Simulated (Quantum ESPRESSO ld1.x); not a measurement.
Question: The aim is the californium ion Cf3+ in [Rn] 5f9. This ld1.x (Quantum ESPRESSO 7.5) run was made with `OMP_NUM_THREADS=1 ld1.x < ld1.in > ld1.out`. Can the result be used? Name any fault.

```
 &input
    zed=98.0,
    iswitch=1,
    rel=1,
    dft='PW',
    config='[Rn] 5f9 7d-1',
    prefix='ld1',
    max_out_wfc=37,
    file_charge='ld1.rho',
 /
```

Output (excerpt):

```
     Program LD1 v.7.5 starts

     --------------------------- All-electron run ----------------------------

     scalar relativistic calculation

     atomic number is 98.00
     dft =PW   lsd =0 sic =0 latt =0  beta=0.20 tr2=1.0E-14
     Exchange-correlation= PW
                           (   1   4   0   0   0   0   0)
     mesh =2149 r(mesh) =  99.38811 a.u. xmin = -8.00 dx = 0.00800
     1 Ry =  13.60569312 eV, c = 137.03599908

     n l     nl                  e(Ry)          e(Ha)          e(eV)
     1 0     1S 1( 2.00)     -9978.6914     -4989.3457   -135767.0132
     2 0     2S 1( 2.00)     -1914.1626      -957.0813    -26043.5091
     2 1     2P 1( 6.00)     -1550.2096      -775.1048    -21091.6763
     3 0     3S 1( 2.00)      -494.4806      -247.2403     -6727.7518
     3 1     3P 1( 6.00)      -395.0641      -197.5321     -5375.1212
     4 0     4S 1( 2.00)      -132.0594       -66.0297     -1796.7593
     4 1     4P 1( 6.00)       -99.7084       -49.8542     -1356.6018
     3 2     3D 1(10.00)      -317.6987      -158.8493     -4322.5110
     5 0     5S 1( 2.00)       -31.8181       -15.9090      -432.9069
     5 1     5P 1( 6.00)       -21.4828       -10.7414      -292.2881
     4 2     4D 1(10.00)       -70.2794       -35.1397      -956.2005
     6 0     6S 1( 2.00)        -6.2600        -3.1300       -85.1718
     5 2     5D 1(10.00)       -11.4952        -5.7476      -156.4002
     4 3     4F 1(14.00)       -40.1171       -20.0585      -545.8209
     6 1     6P 1( 6.00)        -3.8022        -1.9011       -51.7316
     5 3     5F 1( 9.00)        -2.4337        -1.2169       -33.1122

     final scf error:  8.3E-15 reached in  32 iterations

     Etot =  -65856.154017 Ry,  -32928.077009 Ha, -896018.621821 eV

     Ekin =   79966.372827 Ry,   39983.186414 Ha, 1087997.928848 eV
     Encl = -168873.999152 Ry,  -84436.999576 Ha,-2297647.808917 eV
     Eh   =   24078.484551 Ry,   12039.242275 Ha,  327604.471666 eV
     Exc  =   -1027.012243 Ry,    -513.506122 Ha,  -13973.213417 eV
```

Answer: Yes, it can be used (harmless). The line at issue: config='[Rn] 5f9 7d-1'. A negative occupation marks a state as unused; the result equals that of the sound run.

Timing: of two timed runs behind this, the shorter needed 0.81 s of wall time and the longer 0.83 s, on one thread of Intel Xeon at 2.6 GHz. The hosts were shared with other jobs, which can slow a run.
